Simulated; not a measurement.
Species: U32+. Configuration: [Kr] 4d10 4f14 (the NIST ground configuration). Method: scalar-relativistic Kohn-Sham, LB94 model potential, spin-polarised, spherical densities, finite nucleus; Fermi nuclear charge, rms radius 5.8571 fm; computed with a radial shooting solver on a logarithmic mesh with Libxc functionals. Some entries of the table are withheld. Estimate them.

orbital,occ.,eigenvalue (hartree),<r> (bohr),r(max) (bohr)
1s,2,-4309.717,0.01364,0.008123
2s,2,-835.8580,0.05722,0.04825
2p,6,-701.2670,0.05328,0.04121
3s,2,-237.1954,0.1474,0.1365
3p,6,-199.7789,0.1515,0.1391
3d,10,-167.2944,(1),0.1136
4s,2,-85.26565,0.3177,0.3029
4p,6,-72.93975,0.3407,(2)
4d,10,-60.53656,0.3505,0.3251
4f,14,(3),0.3393,0.2789

Answer. 
(1) 3d <r> (bohr): 0.1376
(2) 4p r(max) (bohr): 0.3232
(3) 4f eigenvalue (hartree): -47.47022

Cost: the calculation behind this needed 0.23 s of wall time on one thread (processor not recorded).
